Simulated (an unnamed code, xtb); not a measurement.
C2H8BNO: which of two isomers lies lower

We compare a, `CCOBN`, a singlet, with b, `CNBOC`, a singlet. Both are isolated molecules in the gas phase, relaxed with B3LYP-D3(BJ)/def2-SVP; each stands in its lowest conformer found.

a (Å):

```xyz
13

C    -0.4980   -2.1234    1.1107
C     0.2405   -0.9038    0.5918
B     2.4558   -0.3754   -0.2739
N     2.1630    0.9863   -0.4793
O     1.5567   -1.2729    0.2302
H    -0.5379   -2.9056    0.3372
H    -1.5283   -1.8629    1.4000
H     0.0184   -2.5396    1.9894
H    -0.2910   -0.4796   -0.2829
H     0.2653   -0.1138    1.3682
H     3.5535   -0.7976   -0.5500
H     1.2733    1.4251   -0.2767
H     2.8526    1.6241   -0.8543
```

b (Å):

```xyz
13

C    -0.8735    1.3022    3.4370
C     0.7626   -2.1139    0.2092
B    -0.1376   -0.4529    1.7434
N     0.0938    0.4351    2.8051
O     0.9022   -1.2009    1.2681
H    -1.8538    1.1691    2.9566
H    -0.6024    2.3705    3.3489
H    -0.9978    1.0809    4.5132
H     1.0351    0.4886    3.1841
H    -1.2489   -0.5446    1.2642
H     1.0403   -3.1277    0.5459
H     1.4357   -1.8358   -0.6201
H    -0.2715   -2.1458   -0.1768
```

Question: Estimate E(b) − E(a) at the level CCSD(T)/def2-SVP + ΔMP2/def2-TZVPP.

Answer: Calculated at CCSD(T)/def2-SVP + ΔMP2/def2-TZVPP: E(b) − E(a) = +10.6 kcal/mol, so structure a lies lower.

Level by level:

| level | geometry | E(b) − E(a) (kcal/mol) | departure from the last row (kcal/mol) | job, with rough time for the two |
| --- | --- | --- | --- | --- |
| GFN2-xTB | GFN2-xTB | +2.7 | −7.8 | optimisation |
| HF/STO-3G | GFN2-xTB | +3.3 | −7.3 | single point, 0.49 s |
| r2SCAN-D4/def2-SVP | GFN2-xTB | +8.9 | −1.7 | single point, 3.3 s |
| B3LYP-D3(BJ)/def2-SVP | B3LYP-D3(BJ)/def2-SVP | +7.9 | −2.7 | optimisation, 49 s |
| HF/def2-SVP | B3LYP-D3(BJ)/def2-SVP | +8.0 | −2.6 | part of the CCSD(T) run |
| MP2/def2-SVP | B3LYP-D3(BJ)/def2-SVP | +9.6 | −1.0 | part of the CCSD(T) run |
| CCSD(T)/def2-SVP | B3LYP-D3(BJ)/def2-SVP | +8.9 | −1.7 | single point |
| CCSD(T)/def2-SVP + ΔMP2/def2-TZVPP | B3LYP-D3(BJ)/def2-SVP | +10.6 |  | single point, 31 s |

As drawn, b has 1 C–N, 1 C–H in place of 1 C–C, 1 N–H.

The levels shown agree on the order. The largest departure from CCSD(T)/def2-SVP + ΔMP2/def2-TZVPP is that of GFN2-xTB, 7.8 kcal/mol. The last row adds to CCSD(T) the change of the MP2 difference between the two basis sets, here +1.7 kcal/mol.

With harmonic frequencies from B3LYP-D3(BJ)/def2-SVP (ideal gas, rigid rotor, one conformer each, 298.15 K, 1 atm): the zero-point term adds −0.2 kcal/mol; ΔH is +10.7 and ΔG +10.0 kcal/mol.

The correlated steps freeze 5 core orbitals. Codes used: unnamed code, xtb 6.7.1; the last row on 2 threads of Intel(R) Xeon(R) Processor @ 2.70GHz on a shared host.
